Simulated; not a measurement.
## One elementary step

Start structure (C2H7Cl4NSn, closed shell), relaxed at PBE0-D4/def2-TZVP:

```xyz
15
angstrom
Sn -0.3250 -0.9035 1.5175
Cl 1.9016 -1.8085 1.3991
Cl -1.3184 -2.9917 1.3820
Cl 0.0808 0.2157 3.5037
Cl -2.3538 0.2640 1.0688
H 1.3608 -0.3068 -0.3823
N 0.4177 0.0810 -0.3721
C 0.4914 1.5434 -0.2640
C -0.3066 -0.3680 -1.5678
H -0.5146 1.9395 -0.1352
H 1.0952 1.8142 0.6027
H 0.9405 1.9659 -1.1663
H -0.2700 -1.4563 -1.6280
H -1.3452 -0.0494 -1.4923
H 0.1453 0.0604 -2.4659
```

The step: SnCl₄ ([Cl][Sn]([Cl])([Cl])[Cl]) + C₂H₇N (CNC) → C₂H₆Cl₃NSn ([CH3][N]([CH3])[Sn]([Cl])([Cl])[Cl]) + HCl; bonds formed: Cl2–H6; dative contacts that become bonds: Sn1–N7; bonds broken: Sn1–Cl2, H6–N7. Program: an electronic-structure code. Basis: def2-TZVPP and def2-QZVPP. Cores are frozen in the correlated methods. Filled d shells of the heavier atoms are correlated. Core potentials replace the inner electrons of the atoms past krypton. The def2 sets are not built for correlating such inner shells, so the correlated values are less sure here. Extrapolation: Hartree–Fock as exp(−7.88 √X), correlation as X^−2.97. Energies below are by CCSD(T) at an estimated basis limit (MP2 extrapolated from triple and quadruple zeta, plus CCSD(T) − MP2 in triple zeta).

What are the electronic barrier and the energy of the step, from the start structure to the end structure? (An estimate is asked for; the value comes from the calculation.)

By the calculation: Barrier 112.4 kJ/mol; step energy 109.4 kJ/mol (uphill); reverse barrier, their difference, 3.0 kJ/mol. Barrier and step energy count from the start structure, the reverse barrier from the end structure.

The saddle point: One imaginary mode of 117i cm⁻¹.
| pair | start (Å) | saddle (Å) | end (Å) |
| --- | --- | --- | --- |
| Sn1–N7 | 2.26 | 2.06 | 2.03 |
| Cl2–H6 | 2.39 | 1.45 | 1.37 |
| Sn1–Cl2 | 2.41 | 3.67 | 4.13 |
| H6–N7 | 1.02 | 1.39 | 1.59 |

Zero-point energy (harmonic, PBE0-D4): ZPE is 265.1 kJ/mol at the start and 246.4 kJ/mol at the saddle, so the barrier goes from 112.4 to 93.7 kJ/mol.

T1 diagnostic: at most 0.011.

The step is the kind of exchange with an N–H group that builds nitride films in atomic layer and chemical vapour deposition.

Labels in which every atom is bracketed show which atoms are joined, not bond orders.

For scale, one of the runs: CCSD(T)/def2-TZVPP, 409 basis functions, launched by `dft run in.yaml --threads 4 --pin off --events-out ev --progress --plain --max-ram 66560MiB --backend cuda --devices 0, --max-vram 37GiB`. The run took 28 s on 4 CPU threads of an AMD EPYC 7R13 and a share of one NVIDIA H100 (shared host), with 0.89 GiB of host memory at its peak.
